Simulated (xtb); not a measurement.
bromine (Br₂), singlet, geometry from GFN2-xTB.

Input for xtb:
```
$ xtb mol.xyz --gfn 1 --etemp 1000 --json

# file mol.xyz
2

Br    -0.00000000    -0.00000000    -1.14062493
Br     0.00000000     0.00000000     1.14062493
```

### Question
What does this run give for the dipole moment, total energy (a free energy at this electronic temperature), HOMO-LUMO gap, partial charges in atom order?

### Answer

| Property | Value |
|---|---|
| dipole moment | 0.00 D |
| total energy (a free energy at this electronic temperature) | -7.7548 Eh |
| HOMO-LUMO gap | 2.84 eV |
| partial charges in atom order | Br1 0.00, Br2 0.00 |
